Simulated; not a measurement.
Results of a calculation; reference values are marked as such.
Rh III, 43 electrons, occupied as [Ar] 3d10 4s2 4p5 4d7 4f1 (not the ground configuration). Code: a radial shooting solver on a logarithmic mesh with Libxc functionals. Model: Dirac Kohn-Sham, PBE, spin-unpolarised, spherical densities, finite nucleus; open shells fill j = l - 1/2 first; Fermi nuclear charge, rms radius 4.4945 fm.

Normalised radial functions P(r) = r R(r) (large component), r in bohr:

```
   r/bohr * 3d5/2, o 4p3/2, + 5p1/2 (the largest magnitude, 1.64, reaches the edge; | marks zero, & curves that meet)
 0.006032                             &
 0.008175                             &
  0.01117                             &o
  0.01514                             &o
  0.02051                             *+o
  0.02802                             |& o
  0.03798                             |*+ o
  0.05147                             | &   o
  0.07032                             | +  *o
   0.0953                             | +   o  *
   0.1292                             |+o           *
   0.1764                          o +|                    *
   0.2391                    o     +  |                         *
   0.3241                    o     +  |                          *
   0.4428                           o +                     *
   0.6001                             |   +    o    *
   0.8198                             |    +*          o
    1.111                             | &              o
    1.506                         +   *          o
    2.057                   +         *   o
    2.788                  +          *o
    3.778                     +       &
    5.162                          +  &
    6.996                            +&
    9.481                             &
    12.95                             &
    17.55                             &
```

3d5/2: eigenvalue -331.89 eV, 0 radial nodes, <r> = 0.372 bohr, 90 % of the charge inside 0.590 bohr. 4p3/2: eigenvalue -80.236 eV, 2 radial nodes at r = 0.149, 0.476 bohr, <r> = 1.07 bohr, 90 % of the charge inside 1.57 bohr. 5p1/2 (empty): eigenvalue -18.050 eV, 3 radial nodes at r = 0.143, 0.450, 1.26 bohr, <r> = 2.93 bohr, 90 % of the charge inside 4.28 bohr.

Timing: the run behind this took 0.19 s (wall time) on one thread (processor not recorded).
